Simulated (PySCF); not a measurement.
**How the method moves the HOMO and LUMO of `F[Si]1(Cl)CCC1`**

C3H6ClFSi.
Z-matrix (Å and degrees, PBE0-D3(BJ)/def2-SVP geometry), rows numbered from 1:
```
F 
Si  1  1.6231
Cl  2  2.0605  1  105.95
C   2  1.8661  1  115.90  3   133.24
C   4  1.5644  2   86.96  1   113.28
C   5  1.5644  4  103.58  2     1.97
H   4  1.0997  2  116.44  1    -2.83
H   4  1.0996  2  115.65  1  -131.62
H   5  1.0997  4  111.42  2  -117.85
H   5  1.0996  4  111.65  2   122.31
H   6  1.0993  2  116.20  1   130.84
H   6  1.0999  2  115.71  1     2.17
```

Basis pcSseg-1 throughout (PySCF), one geometry. Isolated species at its PBE0-D3(BJ)/def2-SVP geometry, gas phase.

Question: How do the orbital energies, the gap and the dipole change with the method?

Answer: 
```json
{"method": "BLYP", "kind": "GGA", "HOMO (eV)": "-7.04", "LUMO (eV)": "-0.15", "gap (eV)": "6.89", "μ (D)": "2.43", "SCF cycles": "14"}
{"method": "OPBE", "kind": "GGA", "HOMO (eV)": "-7.17", "LUMO (eV)": "-0.27", "gap (eV)": "6.91", "μ (D)": "2.53", "SCF cycles": "14"}
{"method": "PBE", "kind": "GGA", "HOMO (eV)": "-7.18", "LUMO (eV)": "-0.31", "gap (eV)": "6.87", "μ (D)": "2.50", "SCF cycles": "14"}
{"method": "B97-D", "kind": "GGA", "HOMO (eV)": "-7.19", "LUMO (eV)": "-0.18", "gap (eV)": "7.02", "μ (D)": "2.50", "SCF cycles": "14"}
{"method": "KT2", "kind": "GGA", "HOMO (eV)": "-7.29", "LUMO (eV)": "-0.43", "gap (eV)": "6.86", "μ (D)": "2.52", "SCF cycles": "14"}
{"method": "BP86", "kind": "GGA", "HOMO (eV)": "-7.30", "LUMO (eV)": "-0.36", "gap (eV)": "6.93", "μ (D)": "2.52", "SCF cycles": "14"}
{"method": "KT3", "kind": "GGA", "HOMO (eV)": "-7.31", "LUMO (eV)": "-0.39", "gap (eV)": "6.92", "μ (D)": "2.46", "SCF cycles": "15"}
{"method": "LDA", "kind": "LDA", "HOMO (eV)": "-7.31", "LUMO (eV)": "-0.50", "gap (eV)": "6.80", "μ (D)": "2.61", "SCF cycles": "13"}
{"method": "B97-2", "kind": "global hybrid", "HOMO (eV)": "-8.30", "LUMO (eV)": "0.57", "gap (eV)": "8.86", "μ (D)": "2.59", "SCF cycles": "13"}
{"method": "B3LYP", "kind": "global hybrid", "HOMO (eV)": "-8.30", "LUMO (eV)": "0.40", "gap (eV)": "8.70", "μ (D)": "2.52", "SCF cycles": "13"}
{"method": "PBE0", "kind": "global hybrid", "HOMO (eV)": "-8.55", "LUMO (eV)": "0.59", "gap (eV)": "9.13", "μ (D)": "2.60", "SCF cycles": "12"}
{"method": "mPW1PW91", "kind": "global hybrid", "HOMO (eV)": "-8.58", "LUMO (eV)": "0.56", "gap (eV)": "9.15", "μ (D)": "2.61", "SCF cycles": "12"}
{"method": "BHandHLYP", "kind": "global hybrid", "HOMO (eV)": "-9.79", "LUMO (eV)": "1.59", "gap (eV)": "11.38", "μ (D)": "2.61", "SCF cycles": "12"}
{"method": "CAM-B3LYP", "kind": "range-separated hybrid", "HOMO (eV)": "-9.91", "LUMO (eV)": "1.70", "gap (eV)": "11.61", "μ (D)": "2.54", "SCF cycles": "12"}
{"method": "wB97X-D", "kind": "range-separated hybrid", "HOMO (eV)": "-10.44", "LUMO (eV)": "2.39", "gap (eV)": "12.83", "μ (D)": "2.62", "SCF cycles": "13"}
{"method": "LC-wPBE", "kind": "range-separated hybrid", "HOMO (eV)": "-11.29", "LUMO (eV)": "2.85", "gap (eV)": "14.14", "μ (D)": "2.58", "SCF cycles": "13"}
{"method": "HF", "kind": "Hartree–Fock", "HOMO (eV)": "-11.73", "LUMO (eV)": "3.97", "gap (eV)": "15.70", "μ (D)": "2.67", "SCF cycles": "10"}
```

The HOMO spans 4.68 eV, from BLYP down to HF, and the gap runs from 6.80 eV (LDA) to 15.70 eV (HF). Over the methods BLYP (0 %), OPBE (0 %), PBE (0 %), B97-D (0 %), KT2 (0 %), BP86 (0 %), KT3 (0 %), LDA (0 %), B97-2 (21 %), B3LYP (20 %), PBE0 (25 %), mPW1PW91 (25 %), BHandHLYP (50 %), HF (100 %), a straight line through the gap against the share of exact exchange rises by 0.88 eV for each 10 % (correlation coefficient 1.000). The dipole ranges from 2.43 D (BLYP) to 2.67 D (HF). This basis has no diffuse functions.

Timing: 17 timed runs behind this (inputs of 12 atoms) took 11 to 25 s of wall time each (median 20 s), on one thread of Arm Neoverse V1. Of these: HF/pcSseg-1 NMR shielding, 11 s; mPW1PW91/pcSseg-1 NMR shielding, 16 s; B97-D/pcSseg-1 NMR shielding, 20 s; KT3/pcSseg-1 NMR shielding, 21 s; BLYP/pcSseg-1 NMR shielding, 22 s; LC-wPBE/pcSseg-1 NMR shielding, 25 s. The times give a sense of scale, and aren't a controlled comparison. The hosts were shared, so the times are rough.
